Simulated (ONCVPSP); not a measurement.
# Scattering properties, ONCV potential for actinium

ONCVPSP 4.0.1 input, shortened (lines: element, Z, core and valence counts, functional; n l f; lmax; l rc ep ncon nbas qcut; lloc lpopt rc5 dvloc0; l nproj debl; icmod fcfact rcfact), PBE, scalar-relativistic:

```
  Ac 89.00   13    4        4      upf
    1    0    2.00
    2    0    2.00
    2    1    6.00
    3    0    2.00
    3    1    6.00
    3    2   10.00
    4    0    2.00
    4    1    6.00
    4    2   10.00
    4    3   14.00
    5    0    2.00
    5    1    6.00
    5    2   10.00
    6    0    2.00
    6    1    6.00
    6    2    1.00
    7    0    1.00
    3
    0    2.75    0.00    3    8    4.10
    1    1.90    0.00    3    8    4.50
    2    4.00    0.00    4    8    4.70
    3    3.45    0.02    4    8    3.40
    4    4    1.45    0.00
    0    2    0.90
    1    1    1.20
    2    1    3.40
    3    2    2.10
    3    6.00    1.40
```

In the f channel the program set the typed energies aside and used -0.206, 1.894 Ha.

The phase is arctan(r·R′/R) of the radial function R(r), unwrapped; energies in Ha, scanned from -3 to 5 Ha. A pole is an energy at which the radial function vanishes at the test radius. The pseudo phase is shifted by a multiple of π to meet the all-electron one at the reference energy, and phase errors are pseudo minus all-electron; the curves can meet again beyond the range given. Levels narrower than the energy grid can be missing from the lists of poles.

A narrow feature of the pseudo curve, probably an extra level, lies near 0.06 Ha in the s channel; the grid steps over it, so the window and error are not given (n/a).

Task: For each channel, where are the poles, and over which energies does the pseudopotential scatter like the atom?

Result:

| channel | radius (bohr) | reference energy (Ha) | poles, all-electron | poles, pseudo | unbroken range about the reference energy with phases within 0.05 rad | phase error 1 Ha above the reference energy (rad) |
| --- | --- | --- | --- | --- | --- | --- |
| s | 2.80 | -0.32 | -1.60, 1.85 | -1.60, 1.89 | n/a | n/a |
| p | 1.93 | -0.95 | 1.16 | 0.27, 2.10 | below 0.0 | -0.051 |
| d | 4.06 | -0.27 | -0.11, 1.39, 3.74 | -0.11, 0.93, 2.02, 4.44 | below 0.2 | -0.147 |
| f | 3.49 | -0.21 | -0.14, 1.30, 3.75 | -0.14, 0.85, 1.55 | below 0.1 | -0.174 |

Note: no bound ghost flagged; GHOST(+) flagged for s at 4.1 eV, p at 13.7 eV.

Phases in the p channel:

| E (Ha) | all-electron | pseudo |
| --- | --- | --- |
| -2.98 | 1.116 | 1.095 |
| -2.54 | 0.980 | 0.952 |
| -2.10 | 0.706 | 0.667 |
| -1.66 | 0.091 | 0.052 |
| -1.22 | -0.709 | -0.714 |
| -0.78 | -1.129 | -1.131 |
| -0.34 | -1.323 | -1.338 |
| 0.10 | -1.430 | -1.489 |
| 0.54 | -1.500 | -2.306 |
| 0.98 | -1.552 | -4.542 |
| 1.42 | -1.596 | -4.639 |
| 1.86 | -1.636 | -4.690 |
| 2.30 | -1.677 | -4.729 |
| 2.74 | -1.725 | -4.764 |
| 3.18 | -1.787 | -4.801 |
| 3.62 | -1.880 | -4.843 |
| 4.06 | -2.048 | -4.898 |
| 4.50 | -2.443 | -4.981 |
| 4.94 | -3.360 | -5.139 |

Run time: the ONCVPSP run behind this took 5.3 s of wall time on one thread (processor not recorded).
